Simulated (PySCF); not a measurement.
C₄H₈F₂Si.
Atom-mapped SMILES: `[F:1][CH:2]([F:3])[CH2:4][C@H:5]1[CH2:6][SiH2:7]1` (hydrogens: H8 on C2; H9, H10 on C4; H11 on C5; H12, H13 on C6; H14, H15 on Si7)

Method used: core-valence-separated Tamm–Dancoff BHandHLYP/aug-pcX-1 (pcseg-1 on H, def2-SVPD on Si) in PySCF, non-relativistic, gas phase, PBE0-D3(BJ)/def2-SVP geometry.

Computed carbon K-edge spectrum, Gaussian lines of 0.3 eV full width, highest printed point 100; it ends one width below the last computed root. No empirical shift is added; at this level the pattern usually sits a few eV under experiment.

(photon energy (eV), absorption): (284.4, 1), (284.5, 6), (284.6, 24), (284.7, 55), (284.8, 72), (284.9, 68), (285.0, 75), (285.1, 84), (285.2, 59), (285.3, 25), (285.4, 18), (285.5, 43), (285.6, 81), (285.7, 100), (285.8, 97), (285.9, 91), (286.0, 79), (286.1, 57), (286.2, 43), (286.3, 58), (286.4, 77), (286.5, 69), (286.6, 47), (286.7, 35), (286.8, 32), (286.9, 31), (287.0, 38), (287.1, 55), (287.2, 63), (287.3, 53)

Question: Where are the maxima, and which lines make them up?

Answer: 5 maxima:
- 284.8 eV: C6 (sp3 carbon bound to silicon), 284.78 eV, f = 0.028, 91 % of the height at the exact maximum
- 285.1 eV: C5 (sp3 carbon bound to silicon), 285.10 eV, f = 0.034, 95 % of the height at the exact maximum
- 285.7 eV: C5 (sp3 carbon bound to silicon), 285.68 eV, f = 0.021, 46 % of the height at the exact maximum; C6 (sp3 carbon bound to silicon), 285.87 eV, f = 0.022, 28 % of the height at the exact maximum; C6 (sp3 carbon bound to silicon), 285.62 eV, f = 0.014, 24 % of the height at the exact maximum
- 286.4 eV: C4 (chain CH2 carbon), 286.40 eV, f = 0.029, 89 % of the height at the exact maximum
- 287.2 eV: C4 (chain CH2 carbon), 287.17 eV, f = 0.014, 52 % of the height at the exact maximum; C5 (sp3 carbon bound to silicon), 287.16 eV, f = 0.007, 25 % of the height at the exact maximum

Further lines of some strength in the range: C4, 286.04 eV, f = 0.020; C6, 286.58 eV, f = 0.007; C5, 286.72 eV, f = 0.005; C5, 286.90 eV, f = 0.003.

Roots within 0.03 eV on the same or equivalent atoms count as one line; shares under 12 % aren't listed.

Vibrational structure and lifetime widths aren't in the curve. The ionisation threshold wasn't computed; near and above it a finite basis only mimics Rydberg series and continuum.

Time: 46 s wall; peak memory 0.92 GiB. Hardware: an Arm Neoverse N1 with one thread (shared host).

Conformer computed: `[F:1][CH:2]([F:3])[CH2:4][C@H:5]1[CH2:6][SiH2:7]1`: F1–C2–C4–C5 66°, C2–C4–C5–C6 -159°.

One conformer stands for the species.
